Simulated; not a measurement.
Ru(dmbd)(CO)3 (C9H10O3Ru). The state is a singlet with charge 0. Geometry PBE-D4/def2-SVP.

| atom | x (Å) | y (Å) | z (Å) |
| --- | --- | --- | --- |
| Ru1 | 0.160 | 0.805 | -0.960 |
| C2 | 1.318 | -1.064 | -0.751 |
| C3 | 0.604 | -0.821 | 0.488 |
| C4 | 1.333 | -0.688 | 1.801 |
| C5 | -0.826 | -0.677 | 0.371 |
| C6 | -1.715 | -0.381 | 1.552 |
| C7 | -1.364 | -0.793 | -0.971 |
| H8 | 2.418 | -1.018 | -0.703 |
| H9 | 1.354 | -1.673 | 2.318 |
| H10 | 2.384 | -0.382 | 1.639 |
| H11 | 0.861 | 0.040 | 2.487 |
| H12 | -2.014 | -1.333 | 2.042 |
| H13 | -2.644 | 0.125 | 1.227 |
| H14 | -1.225 | 0.250 | 2.317 |
| H15 | -2.427 | -0.530 | -1.099 |
| H16 | 0.936 | -1.806 | -1.470 |
| H17 | -1.027 | -1.608 | -1.631 |
| C18 | -1.118 | 2.197 | -0.682 |
| O19 | -1.921 | 3.019 | -0.506 |
| C20 | 0.326 | 0.919 | -2.857 |
| O21 | 0.422 | 0.927 | -4.014 |
| C22 | 1.627 | 1.921 | -0.458 |
| O23 | 2.537 | 2.569 | -0.142 |

In the def2 sets Ru takes a core potential, while STO-3G treats all electrons; there is no spin–orbit coupling. B3LYP takes the VWN-RPA correlation.

Problem. Estimate the orbital energies around the gap (eV) with HF/STO-3G, PBE-D4/def2-SVP, r2SCAN-D4/def2-TZVP, B3LYP-D4/def2-TZVP, PBE0-D4/def2-TZVP.

Solution. 
```json
{"orbital": "HOMO−9", "HF/STO-3G": "-13.41", "PBE-D4/def2-SVP": "-9.69", "r2SCAN-D4/def2-TZVP": "-10.18", "B3LYP-D4/def2-TZVP": "-11.08", "PBE0-D4/def2-TZVP": "-11.31"}
{"orbital": "HOMO−8", "HF/STO-3G": "-12.84", "PBE-D4/def2-SVP": "-9.50", "r2SCAN-D4/def2-TZVP": "-9.95", "B3LYP-D4/def2-TZVP": "-10.84", "PBE0-D4/def2-TZVP": "-11.07"}
{"orbital": "HOMO−7", "HF/STO-3G": "-12.13", "PBE-D4/def2-SVP": "-8.98", "r2SCAN-D4/def2-TZVP": "-9.44", "B3LYP-D4/def2-TZVP": "-10.31", "PBE0-D4/def2-TZVP": "-10.52"}
{"orbital": "HOMO−6", "HF/STO-3G": "-11.97", "PBE-D4/def2-SVP": "-8.91", "r2SCAN-D4/def2-TZVP": "-9.31", "B3LYP-D4/def2-TZVP": "-10.21", "PBE0-D4/def2-TZVP": "-10.41"}
{"orbital": "HOMO−5", "HF/STO-3G": "-10.00", "PBE-D4/def2-SVP": "-7.84", "r2SCAN-D4/def2-TZVP": "-8.19", "B3LYP-D4/def2-TZVP": "-8.93", "PBE0-D4/def2-TZVP": "-9.17"}
{"orbital": "HOMO−4", "HF/STO-3G": "-7.76", "PBE-D4/def2-SVP": "-6.96", "r2SCAN-D4/def2-TZVP": "-7.26", "B3LYP-D4/def2-TZVP": "-7.99", "PBE0-D4/def2-TZVP": "-8.21"}
{"orbital": "HOMO−3", "HF/STO-3G": "-6.97", "PBE-D4/def2-SVP": "-6.69", "r2SCAN-D4/def2-TZVP": "-7.02", "B3LYP-D4/def2-TZVP": "-7.80", "PBE0-D4/def2-TZVP": "-8.04"}
{"orbital": "HOMO−2", "HF/STO-3G": "-6.70", "PBE-D4/def2-SVP": "-6.46", "r2SCAN-D4/def2-TZVP": "-6.78", "B3LYP-D4/def2-TZVP": "-7.46", "PBE0-D4/def2-TZVP": "-7.69"}
{"orbital": "HOMO−1", "HF/STO-3G": "-6.40", "PBE-D4/def2-SVP": "-6.42", "r2SCAN-D4/def2-TZVP": "-6.76", "B3LYP-D4/def2-TZVP": "-7.41", "PBE0-D4/def2-TZVP": "-7.64"}
{"orbital": "HOMO", "HF/STO-3G": "-5.50", "PBE-D4/def2-SVP": "-5.60", "r2SCAN-D4/def2-TZVP": "-5.86", "B3LYP-D4/def2-TZVP": "-6.45", "PBE0-D4/def2-TZVP": "-6.63"}
{"orbital": "LUMO", "HF/STO-3G": "6.29", "PBE-D4/def2-SVP": "-1.67", "r2SCAN-D4/def2-TZVP": "-1.65", "B3LYP-D4/def2-TZVP": "-1.11", "PBE0-D4/def2-TZVP": "-0.86"}
{"orbital": "LUMO+1", "HF/STO-3G": "6.62", "PBE-D4/def2-SVP": "-1.61", "r2SCAN-D4/def2-TZVP": "-1.58", "B3LYP-D4/def2-TZVP": "-1.00", "PBE0-D4/def2-TZVP": "-0.75"}
{"orbital": "LUMO+2", "HF/STO-3G": "7.23", "PBE-D4/def2-SVP": "-1.15", "r2SCAN-D4/def2-TZVP": "-1.06", "B3LYP-D4/def2-TZVP": "-0.48", "PBE0-D4/def2-TZVP": "-0.19"}
{"orbital": "LUMO+3", "HF/STO-3G": "7.32", "PBE-D4/def2-SVP": "-1.09", "r2SCAN-D4/def2-TZVP": "-1.03", "B3LYP-D4/def2-TZVP": "-0.46", "PBE0-D4/def2-TZVP": "-0.19"}
{"orbital": "LUMO+4", "HF/STO-3G": "7.67", "PBE-D4/def2-SVP": "-1.07", "r2SCAN-D4/def2-TZVP": "-1.00", "B3LYP-D4/def2-TZVP": "-0.41", "PBE0-D4/def2-TZVP": "-0.15"}
{"orbital": "LUMO+5", "HF/STO-3G": "7.95", "PBE-D4/def2-SVP": "-0.76", "r2SCAN-D4/def2-TZVP": "-0.70", "B3LYP-D4/def2-TZVP": "-0.15", "PBE0-D4/def2-TZVP": "0.13"}
```

Time and hardware: 5 timed runs behind this (inputs of 23 atoms) took 1.6 to 42 s of wall time each (median 23 s), on 4 threads of Arm Neoverse V1. Of these: PBE-D4/def2-SVP single point, 6 s; r2SCAN-D4/def2-TZVP single point, 23 s; B3LYP-D4/def2-TZVP single point, 26 s; PBE0-D4/def2-TZVP single point, 42 s. Launch command: `dft run in.yaml --threads 4 --pin off --events-out ev --progress --plain --max-ram 6963MiB`. This isn't a like-for-like benchmark. The hosts were shared with other jobs. The program was a development build.
